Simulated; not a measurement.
All-electron atom: B4+ in 2s1 (not the ground configuration). Method: scalar-relativistic Kohn-Sham, HCTH/407, spin-polarised, spherical densities, point nucleus; open shells are filled with parallel spins first; computed with a radial shooting solver on a logarithmic mesh with Libxc functionals.

Normalised radial functions P(r) = r R(r), r in bohr:

```
   r/bohr * 1s up, o 2s up, + 2p up (the largest magnitude, 1.67, reaches the edge; | marks zero, & curves that meet)
  0.01465                             + o  *
  0.01954                             + o    *
  0.02586                             +  o     *
  0.03449                             +   o      *
  0.04563                             +    o        *
  0.06086                             |+    o          *
  0.08118                             |+     o            *
   0.1074                             | +     o              *
   0.1433                             |  +    o                 *
   0.1895                             |   +   o                  *
   0.2528                             |     &                   *
   0.3345                             |  o     +             *
   0.4461                          o  |           +    *
   0.5903                    o        |          *  +
   0.7873               o             |    *          +
    1.042             o               | *            +
    1.389               o             *          +
    1.838                     o       *     +
    2.452                          o  * +
    3.244                            o*+
```

1s up (empty): eigenvalue -339.90 eV, 0 radial nodes, <r> = 0.292 bohr, 90 % of the charge inside 0.519 bohr. 2s up: eigenvalue -79.529 eV, 1 radial node at r = 0.392 bohr, <r> = 1.18 bohr, 90 % of the charge inside 1.78 bohr. 2p up (empty): eigenvalue -77.419 eV, 0 radial nodes, <r> = 1.01 bohr, 90 % of the charge inside 1.60 bohr.

Cost: the calculation behind this took 0.08 s of wall time on one thread (processor not recorded).
